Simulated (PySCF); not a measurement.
# Computed structure and properties of [Dy(CO3)]+

System: [Dy(CO3)]+ (singlet in the valence; each metal's 4f electrons, 9 of them, lie in its core potential, out of spins and levels); start: template (C2v). Method: PySCF 2.14.0, RKS PBE0, Dy lcecp-1-SVP with ECP55, O def2-SVP, C def2-SVP; non-relativistic Hamiltonian with scalar-relativistic core potentials where named; density fitting; no spin-orbit coupling.

Input of the relaxation:

```python
mol = gto.M(atom='''
Dy     0.00000     0.00000    -0.76003
O      1.10000    -0.00000     1.42637
O     -1.10000     0.00000     1.42637
C      0.00000     0.00000     2.10637
O      0.00000     0.00000     3.35637''',
    basis={'Dy': 'lcecp-1-SVP', 'O': 'def2-SVP', 'C': 'def2-SVP'},
    ecp={'Dy': 'lcecp-1-SVP'},
    charge=1, spin=0)
mf = dft.RKS(mol, xc='PBE0')
mf.grids.atom_grid = (50, 194)  # f atoms: unpruned, at least (60, 302)
mf = mf.density_fit()  # fitting sets: Dy AutoAux, O def2-universal-JKFIT, C def2-universal-JKFIT
mf.conv_tol = 1e-08; mf.max_cycle = 55
mf.kernel(dm0)  # dm0: converged density of the start geometry
# quasi-Newton relaxation in Cartesian coordinates to a largest gradient under 0.00045 Eh/bohr, steps kept in the point group
```

Run from Python with OMP_NUM_THREADS=2; the lines above give its settings. Where DIIS fails, smearing, a level shift and second-order steps follow.
It took 21 s on 2 threads of Arm Neoverse V1, with other jobs on the host, from the converged density of the start.

Course of the relaxation:

```
step  energy above end (eV)  largest force component within the symmetry (eV/Å)
   0                 2.6824                                               6.447
   1                 1.2868                                               6.223
   2                 0.2310                                               4.733
   3                 0.0613                                               1.747
   4                 0.0064                                               0.677
   5                 0.0005                                               0.166
   6                 0.0000                                               0.075
   7                 0.0000                                               0.004
```

Relaxed geometry (C2v):

```xyz
5

Dy    0.0000    0.0000   -0.3983
O     1.0996    0.0000    1.2778
O    -1.0996    0.0000    1.2778
C     0.0000    0.0000    2.1127
O     0.0000    0.0000    3.2856
```

```
     contact      Å
Dy1–O2 (CO3)  2.005
```

On the finer grid (75, 302):

| Property | Result |
| --- | --- |
| HOMO | -12.57 eV |
| LUMO | -8.30 eV |
| Dipole about the centre of mass | 10.49 D |
| Set of Mulliken populations of Dy1 outside the core potential | s 2.18, p 6.13, d 1.15, f 0.07 |
| D3(BJ) dispersion energy (not in the energies) | -0.084 eV |

```json
{"atom": "Dy1", "Mulliken (e)": "1.47", "Löwdin (e)": "1.32", "spin (e)": "0.00"}
{"atom": "O2", "Mulliken (e)": "-0.43", "Löwdin (e)": "-0.20", "spin (e)": "0.00"}
{"atom": "O3", "Mulliken (e)": "-0.43", "Löwdin (e)": "-0.20", "spin (e)": "0.00"}
{"atom": "C4", "Mulliken (e)": "0.50", "Löwdin (e)": "0.13", "spin (e)": "0.00"}
{"atom": "O5", "Mulliken (e)": "-0.11", "Löwdin (e)": "-0.05", "spin (e)": "0.00"}
```

The 4f levels lie in the core potential and are missing. Their spin isn't counted.

On the grid (50, 194), as all that follows. Harmonic modes: a minimum; lowest 134 cm⁻¹ (negative: unstable), highest 2019 cm⁻¹, zero-point energy 0.442 eV.

Rigid scan of CO3 along the line from its metal:

distance to the donors' midpoint (Å), energy (eV) and a bar:
```
     1.38      2.150 ##############################
     1.48      0.856 ############
     1.58      0.191 ###
     1.68      0.000 
     1.78      0.154 ##
     1.88      0.555 ########
     1.98      1.122 ################
     2.13      2.158 ##############################
```

One start shape was tried, so this needn't be the lowest isomer.

An lcecp potential fixes the number of 4f electrons, so in runs with it no electron can move into or out of that shell.
